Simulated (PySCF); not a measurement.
**C2H9NO3Ti**

C2H9NO3Ti is a molecule, neutral, singlet. The structure, one conformer, was relaxed in the gas phase by PBE0-D3(BJ)/def2-SVP. No frequency run checks that it is a minimum.

SMILES: C[N](C)[Ti]([OH])([OH])[OH]

Coordinates in Å:
```
O1      1.756   -1.635    0.696
Ti2     0.206   -0.767    0.959
O3     -1.224   -1.834    1.176
O4      0.421    0.261    2.420
N5     -0.123    0.307   -0.532
C6     -1.465    0.696   -0.876
C7      0.899    0.796   -1.416
H8      2.544   -1.660    1.244
H9     -1.416   -2.575    1.756
H10     0.358    1.215    2.516
H11    -2.190    0.222   -0.198
H12    -1.605    1.794   -0.819
H13    -1.724    0.386   -1.908
H14     0.961    1.902   -1.408
H15     0.709    0.488   -2.464
H16     1.881    0.394   -1.124
```

Shieldings: GIAO PBE0/pcSseg-1. Shifts are against computed references at the same level: C TMS (σ 184.4 ppm), H TMS (σ 31.27 ppm). Core levels by delta-SCF with SCAN, pcX-2 on the ionised atom and pcseg-1 elsewhere, spin-free X2C; from the vacuum level, for chosen atoms.

Give the shieldings and core levels atom by atom.


```tsv
atoms	bonded to	σ (ppm)	δ (ppm)	core level (eV)
O1	1 Ti + 1 H	17.9	-	1s 537.24
Ti2	1 N + 3 O	-329.9	-	-
O3	1 Ti + 1 H	43.8	-	1s 537.09
O4	1 Ti + 1 H	45.6	-	1s 537.11
N5	2 C + 1 Ti	3.4	-	1s 403.71
C6	1 N + 3 H	138.9	45.5	1s 291.28
C7	1 N + 3 H	136.9	47.5	-
H8	1 O	24.57	6.69	-
H9	1 O	25.87	5.39	-
H10	1 O	25.12	6.15	-
H11 H12 H13	1 C	27.97	3.30	-
H14 H15 H16	1 C	28.01	3.26	-
```

Values are those of this one static structure, with the three H of a rotating XH3 group averaged; atoms that internal rotation interchanges would show their mean in an NMR spectrum. The mean hides a wide spread in H11 H12 H13 (σ from 26.7 to 28.7 ppm).

By CAM-B3LYP/def2-SVPD (TDDFT singlets, Tamm-Dancoff triplets, ionisation by delta-SCF), where does absorption start, and what does vertical ionisation take?

The lowest singlet lies at 3.93 eV (f 0.002), the strongest of the first 6 at 4.76 eV (f 0.069), the lowest triplet at 3.63 eV; vertical ionisation takes 8.36 eV.

The 3 runs behind this took 2.8 min in all, one thread each of AMD EPYC 7R43 64-Core on a shared host, launched as `OMP_NUM_THREADS=1 python cluster_run.py task.json out`.
